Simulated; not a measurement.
Reaction (ligand exchange at the Sn–C bond): `[CH3][SnH]([OH])[CH]=O` + NH₃ → `[NH2][SnH]([OH])[CH]=O` + CH₄

Isolated molecules relaxed with PBE0-D4/def2-TZVP; ΔE leaves out vibrations. CCSD(T)/CBS is the MP2 limit (def2-TZVPP, def2-QZVPP) plus CCSD(T) − MP2 in def2-TZVPP, frozen cores. This one scheme is used for every species. Functionals use def2-TZVPP. Elements past krypton have def2 core potentials. For Sn outer-core shells are correlated without core-valence functions, which leaves a few kJ/mol of doubt a bond. Each species was taken in one conformer, which may not be the lowest.

`[CH3][SnH]([OH])[CH]=O`:

Cartesian coordinates in Å:
```
C 0.346 -0.445 1.699
Sn 0.145 -0.383 -0.416
O 1.756 0.553 -1.077
C -1.555 0.897 -1.015
O -2.653 0.733 -0.561
H -0.632 -0.581 2.161
H 1.003 -1.264 1.988
H 0.777 0.499 2.034
H 0.069 -1.917 -1.180
H 2.110 0.188 -1.890
H -1.367 1.721 -1.745
```

NH₃:

```xyz
4

N     0.137    0.125    0.212
H    -0.662   -0.405    0.540
H    -0.209    0.798   -0.461
H     0.734   -0.518   -0.291
```

`[NH2][SnH]([OH])[CH]=O`:

Cartesian coordinates in Å:
```
N -0.078 -1.155 -1.554
Sn 0.647 -0.013 -0.057
O 0.437 1.905 -0.436
C -0.689 -0.193 1.692
O -1.202 0.808 2.109
H -0.938 -0.803 -1.954
H 0.579 -1.298 -2.310
H 2.301 -0.384 0.126
H -0.148 2.307 0.215
H -0.908 -1.175 2.170
```

CH₄:

Cartesian coordinates in Å:
```
C 0.000 0.000 0.000
H 0.436 0.998 0.025
H 0.597 -0.673 0.616
H -0.015 -0.365 -1.027
H -1.018 0.039 0.386
```

| level | ΔE (kJ/mol) |
| --- | --- |
| PBE0-D4 | -17.8 |
| ωB97X-V | -22.1 |
| LC-ωPBE | -20.5 |
| HF/def2-TZVPP | -23.0 |

(1) What does CCSD(T)/CBS give? (Estimate.)

(2) What do rigid-rotor, harmonic-oscillator terms from PBE0-D4/def2-TZVP frequencies (298.15 K, 1 bar) make of the CCSD(T)/CBS value? (Best estimate.)

Largest T1 diagnostic among the species: 0.015.

## Answers

(1) The calculation gave: -18.7 kJ/mol. The listed levels differ from it by 0.9, -3.4, -1.8, -4.3 kJ/mol.

(2) The calculation gave: ΔZPE = +0.6 kJ/mol, ΔH = -19.7 kJ/mol, ΔS = -30 J/(mol·K), ΔG = -10.8 kJ/mol. Modes under 50 cm⁻¹ make the entropy rough.

At CCSD(T), def2-SVP lies −8.1 kJ/mol from the extrapolated value and def2-TZVPP −1.1 kJ/mol. In def2-TZVPP, CCSD(T) changes the Hartree–Fock value by +3.2 kJ/mol (the triples alone add −0.9 kJ/mol) and MP2 changes it by +3.3 kJ/mol.

CCSD(T)/CBS has its own doubt, a few kJ/mol and more with outer-core shells, so smaller differences from it don't rank the levels.

Wall-clock times of runs on species here (4 to 11 atoms): PBE0-D4/def2-TZVPP single point (4 runs), 0.25 to 3.2 s each on 2 to 4 threads; CCSD(T)/def2-SVP single point (4 runs), 0.2 to 11 s each on 2 to 4 threads; wB97X-V/def2-TZVPP single point (4 runs), 0.75 to 8.5 s each on 2 to 4 threads; PBE0-D4/def2-TZVP relaxation (4 runs), 0.85 to 68 s each on 2 to 4 threads; MP2/def2-QZVPP single point (2 runs), 16 to 28 s each on 4 threads; CCSD(T)/def2-TZVPP single point (4 runs), 0.55 s to 5.6 min each on 2 to 4 threads. They ran on various AMD EPYC and Arm Neoverse processors (where recorded). Some hosts were shared, so the times are rough. The program was a development build.
